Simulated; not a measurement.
Reaction (ligand exchange at the Si–N bond): `CN([SiH2]O)[SiH2]Cl` + `[NH2][GeH2][OH]` → `O[SiH2][NH][GeH2][OH]` + `CN[SiH2]Cl`

Isolated molecules relaxed with PBE0-D4/def2-TZVP; ΔE leaves out vibrations. CCSD(T)/CBS is the MP2 limit (def2-TZVPP, def2-QZVPP) plus CCSD(T) − MP2 in def2-TZVPP, frozen cores. Functionals use def2-TZVPP. B3LYP here is the variant with VWN-RPA as its local correlation; programs differ in this. For Ge outer-core shells are correlated without core-valence functions, which leaves a few kJ/mol of doubt a bond. Scalar relativity is left out up to krypton. One conformer a species, not always the lowest.

| level | ΔE (eV) |
| --- | --- |
| B3LYP-D4 | -0.23 |
| ωB97X-V | -0.23 |
| B2PLYP | -0.26 |
| HF/def2-TZVPP | -0.27 |
| MP2/def2-TZVPP | -0.22 |
| SCS-MP2/def2-TZVPP | -0.22 |
| SCS-MP2/def2-QZVPP | -0.22 |
| CCSD/CBS(def2) | -0.23 |

Q: What does CCSD(T)/CBS give? (Best estimate.)

A: The calculation gave: -0.22 eV. The listed levels differ from it by -0.01, -0.01, -0.04, -0.05, 0.00, 0.00, 0.00, -0.01 eV.

Largest T1 diagnostic among the species: 0.012.

In def2-TZVPP, CCSD(T) changes the Hartree–Fock value by +0.04 eV (the triples alone add +0.01 eV) and MP2 changes it by +0.05 eV. The D4 term adds +0.05 eV with B3LYP and +0.03 eV with PBE0; it sums over pairs of atoms, weighted by their polarisabilities, and B3LYP, whose exchange is more repulsive, gets the larger term.

CCSD(T)/CBS has its own doubt, a few kJ/mol and more with outer-core shells, so smaller differences from it don't rank the levels.

Wall-clock times of runs on species here (8 to 14 atoms): PBE0-D4/def2-TZVPP single point (4 runs), 2.5 to 3.6 s each on 2 threads, plus one NVIDIA H100 GPU for 2 of the runs; PBE0-D4/def2-TZVP vibrational analysis (2 runs), 89 s to 2.5 min each on 2 threads. They ran on AMD EPYC 7R13 or Arm Neoverse V1 (where recorded). Some hosts and some GPUs were shared, and the program was a development build.
